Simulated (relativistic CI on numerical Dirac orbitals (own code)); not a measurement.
Computed by Dirac-Coulomb-Breit CI, KLI orbitals optimised for each configuration, a model potential for QED, unscaled Slater integrals (own radial code, finite nucleus).

Configuration list (outside the closed core 1s2): 2s²2p⁴, 2s2p⁵, 2p⁶, 2s²2p³3s, 2s²2p³3p, 2s²2p³3d, 2p⁵3s, 2p⁵3p, 2s2p⁴3s, 2p⁵3d, 2s2p⁴3p, 2s²2p³4s, 2s²2p³4p, 2s²2p²3s², 2s2p⁴3d, 2s²2p³4d, 2s²2p³4f, 2s²2p²3s3p, 2s²2p³5s, 2s²2p²3s3d, 2s²2p³5p, 2s²2p²3p², 2s²2p³5d, 2s²2p³5f, 2s²2p³5g, 2s²2p²3p3d, 2s²2p²3d², 2s2p³3s², 2s2p⁴4s, 2s2p⁴4p, 2s2p³3s3p, 2s2p⁴4d, 2s2p⁴4f, 2s2p³3s3d, 2s2p³3p², 2s2p³3p3d. Levels of other configurations are missing.

At this charge energies of transitions that change n are usually good to better than 1 %, and those within a shell (Δn = 0) to a few per cent.

Outline of the computed level scheme of Mt CII. Lowest level of each configuration: 2s²2p⁴ ³P2 at 0.0 eV; 2s2p⁵ ³P°2 at 10283.8 eV; 2s²2p³3s ³P°2 at 17956.3 eV; 2s²2p³3p ³D2 at 18181.0 eV; 2p⁶ ¹S0 at 20798.9 eV; 2s²2p³3d ³D°2 at 21133.4 eV; 2s²2p³4s ³P°2 at 27155.3 eV; 2s²2p³4p ³D2 at 27244.8 eV; 2s2p⁴3s ⁵P3 at 28133.8 eV.

Some strong electric-dipole decays among the lowest 45 levels: 2s²2p³3d ³D°3 → 2s²2p⁴ ³P2 (1.2e+16 s⁻¹); 2s²2p³3d ¹P°1 → 2s²2p⁴ ¹S0 (7.2e+15 s⁻¹); 2s²2p³3d ³D°2 → 2s²2p⁴ ³P2 (5.1e+15 s⁻¹); 2p⁶ ¹S0 → 2s2p⁵ ¹P°1 (2.7e+15 s⁻¹); 2s²2p³3s ¹D°2 → 2s²2p⁴ ¹D2 (1.7e+15 s⁻¹); 2s2p⁴3s ³P2 → 2s2p⁵ ³P°2 (1.7e+15 s⁻¹); 2s²2p³3s ³S°1 → 2s²2p⁴ ³P1 (1.6e+15 s⁻¹); 2s²2p³3s ¹P°1 → 2s²2p⁴ ³P2 (1.6e+15 s⁻¹).

LS names give the leading component of a level, which can be under half, so a name can repeat, a term be missing and a line seem to break the LS rules.

Cost: the calculation behind this took 6 s of wall time on one thread (processor not recorded).
